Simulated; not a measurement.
Reaction (formal loss of a carbene): `NCBO` → `[CH2]` (triplet) + `NBO`

Calculated with an electronic-structure code (gas phase, PBE0-D4/def2-TZVP geometries, no zero-point term in ΔE). CBS: def2 TZ/QZ extrapolation, frozen cores. Functionals use def2-TZVPP. B3LYP here is the variant with VWN-RPA as its local correlation; programs differ in this. Triplets are unrestricted, without spin–orbit coupling. One conformer a species, not always the lowest.

Problem. Is it downhill or uphill in electronic energy at CCSD(T)/CBS, and by how much? (Estimate.)

Solution. Computed: Uphill: ΔE = +291.3 kJ/mol.

Problem. What do these levels give: PBE-D4, B3LYP-D4, ωB97M-V, r2SCAN, PBE0, B3LYP, MP2/def2-TZVPP, SCS-MP2/def2-TZVPP, CCSD/def2-TZVPP, CCSD/def2-QZVPP, HF/CBS(def2), CCSD/CBS(def2)? (An estimate is asked.)

Solution. The calculation gave: PBE-D4 305.4, B3LYP-D4 284.6, ωB97M-V 296.7, r2SCAN 267.6, PBE0 288.0, B3LYP 274.9, MP2/def2-TZVPP 290.9, SCS-MP2/def2-TZVPP 292.5, CCSD/def2-TZVPP 270.4, CCSD/def2-QZVPP 274.4, HF/CBS(def2) 135.6, CCSD/CBS(def2) 277.6 kJ/mol.

Largest T1 diagnostic among the species: 0.012.

The D4 term adds +9.7 kJ/mol with B3LYP and +5.1 kJ/mol with PBE0; it sums over pairs of atoms, weighted by their polarisabilities, and B3LYP, whose exchange is more repulsive, gets the larger term. From PBE to PBE0 (25 % exact exchange), in def2-TZVPP and without D4, ΔE moves by −11.3 kJ/mol. In def2-TZVPP, CCSD(T) changes the Hartree–Fock value by +146.9 kJ/mol (the triples alone add +12.7 kJ/mol) and MP2 changes it by +154.8 kJ/mol.

Wall-clock times of runs on species here (3 to 10 atoms): PBE-D4/def2-TZVPP single point (3 runs), 0.5 to 2.2 s each; B3LYP-D4/def2-TZVPP single point (3 runs), 0.66 to 3.1 s each; wB97M-V/def2-TZVPP single point (3 runs), 1.6 to 8 s each; PBE0-D4/def2-TZVP vibrational analysis (2 runs), 1.9 to 62 s each. They ran on 2 threads of AMD EPYC 7R13 (where recorded). Some hosts were shared, and the program was a development build.
